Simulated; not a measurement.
Charge is removed step by step from the 2p down level of the calcium ion Ca+, starting from [He] 2s2 2p(up 3, down 3) 3s2 3p6 4s1. Code: a radial shooting solver on a logarithmic mesh with Libxc functionals. Model: scalar-relativistic Kohn-Sham, PBE, spin-polarised, spherical densities, finite nucleus; open shells are filled with parallel spins first; Fermi nuclear charge, rms radius 3.4776 fm. At the starting occupation the eigenvalue is -341.68 eV. Estimate the energy to remove one whole electron from this level, the eigenvalue at the end, and how far E(n) bends from a straight line.

Answer. Delta-SCF 364.91 eV; final eigenvalue -388.81 eV; the deviation from the straight line is -5.892 eV at 0.5 electron removed, the largest on the grid computed. Slater's transition state (half an electron removed) gives 364.88 eV. Integrating minus the eigenvalue over the occupation (Janak's theorem) gives 365.00 eV. In this scalar-relativistic scheme the density is built from large components alone, so the theorem holds only approximately. The mean slope of the eigenvalue, de/dn, is 47.1 eV per electron.

Cost: 9 timed runs behind this took 0.11 to 0.12 s of wall time each (median 0.12 s), on one thread (processor not recorded).
